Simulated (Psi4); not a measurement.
Input for Psi4:
```
memory 2 GB

molecule {
1 1
  O    -0.34180530    0.10102109   -1.68704513
  C    -0.13121664    0.04098022   -0.58326032
  S     0.27585043   -0.09473859    0.97470948
  H    -0.89186473    0.46176743    1.40057134
}

set basis def2-sv(p)
set freeze_core true

energy('mp2')
print_variables()
```

Problem. What does this run give for the total energy, nuclear repulsion energy, number of basis functions?

Solution. 
The total energy is -510.7247 Eh, the nuclear repulsion energy is 87.7584 Eh and the number of basis functions comes out as 48.
